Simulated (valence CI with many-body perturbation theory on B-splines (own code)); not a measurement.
## Forbidden lines of Og LXXX

Computed by configuration interaction combined with many-body perturbation theory (CI+MBPT): three valence electrons over a frozen Dirac-Fock core [Kr], a basis of 9 s, 9 p, 10 d, 8 f, 5 g, 3 h, 1 i functions for each j, with the one-electron correlation potential Σ1 (screened to all orders), the two-electron term Σ2, the three-electron term Σ3, Breit, model QED; selected single and double excitations, second order for the rest (own B-spline code, finite nucleus).

No measured spectrum was set against this ion. As an estimate, large intervals hold to a few tenths of a per cent, small ones and those within an open d or f shell to about a per cent. Only levels of the ground parity were solved; by the run's estimate the other parity begins above the list, which can be wrong where configurations are misplaced. The start configuration was taken from a lighter ion of the sequence.

Lines 1 to 9 of 9 in falling wavelength, among levels below 1912100 cm⁻¹, chosen from the decays that carry over 1 % of a level's rate. Wavelengths and rates use the calculated energies. Electric multipoles are in the length gauge, E1 and E2 with the static RPA response of the core. Weak lines are less certain than strong ones. Lines between different terms over intervals too small for the method are left out, as are lines whose strength nearly cancels. The highest levels of a list are the least certain. Branching is blank where the lifetime is uncertain.

Levels are named by their leading jj configuration (3d3/2^4 stands for four electrons in 3d with j = 3/2), which in mixed levels can hold well under half, so a name can repeat and another be missing. Letters in brackets count levels of one name in rising energy.

```
λ vac (nm)                      Upper                      Lower  Type   A (s⁻¹)  Branch %
     167.4      (4d3/2^2 4d5/2) J=9/2  (4d3/2^2 4d5/2) J=5/2 [a]    E2  1.65e-04          
     151.3      (4d3/2^2 4d5/2) J=7/2  (4d3/2^2 4d5/2) J=5/2 [a]    M1  2.47e+03       1.1
     6.168  (4d3/2^2 4d5/2) J=5/2 [a]            (4d3/2^3) J=3/2    M1  8.65e+07     100.0
     6.050      (4d3/2^2 4d5/2) J=3/2            (4d3/2^3) J=3/2    M1  6.66e+07      99.8
     5.927      (4d3/2^2 4d5/2) J=7/2            (4d3/2^3) J=3/2    E2  2.26e+05      98.9
     5.926      (4d3/2^2 4d5/2) J=1/2            (4d3/2^3) J=3/2    M1  2.42e+07      97.9
     5.926      (4d3/2^2 4d5/2) J=1/2            (4d3/2^3) J=3/2    E2  5.11e+05       2.1
     5.439  (4d3/2^2 4d5/2) J=5/2 [b]            (4d3/2^3) J=3/2    M1  4.43e+06      95.7
     5.439  (4d3/2^2 4d5/2) J=5/2 [b]            (4d3/2^3) J=3/2    E2  1.79e+05       3.9
```

Cost: the calculation behind this took 40 s (wall time) on one thread of Arm Neoverse V2. The host was shared with other jobs, which can slow a run.
